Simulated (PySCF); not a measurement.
Computed shifts of a molecule C4H8O2, PBE/pcSseg-1 (PySCF), GIAO, gas phase, atoms alike by connectivity averaged where their shifts nearly agree, in ppm (number of nuclei): ¹³C: 69.6 (4). ¹H: 4.82 (4), 4.00 (4). References: ¹³C against TMS (σ = 182.0 ppm); ¹⁷O against H2O (σ = 334.3 ppm); ¹H against TMS (σ = 31.49 ppm), references at their B3LYP-D3(BJ)/def2-TZVP geometries, non-relativistic. The structure is a stationary point at PBE0-D3(BJ)/def2-SVP. The values are those of a single conformer.

Task: Identify the compound among the candidates.
(A) CO[C@@H]1CCO1
(B) C1COCCO1
(C) CC1OCCO1
(D) CCC(=O)OC

Result: B, C1COCCO1 (1,4-dioxane). The shifts are those of the twist-boat ring (D2, no centre of inversion), not of the chair that the real molecule takes.
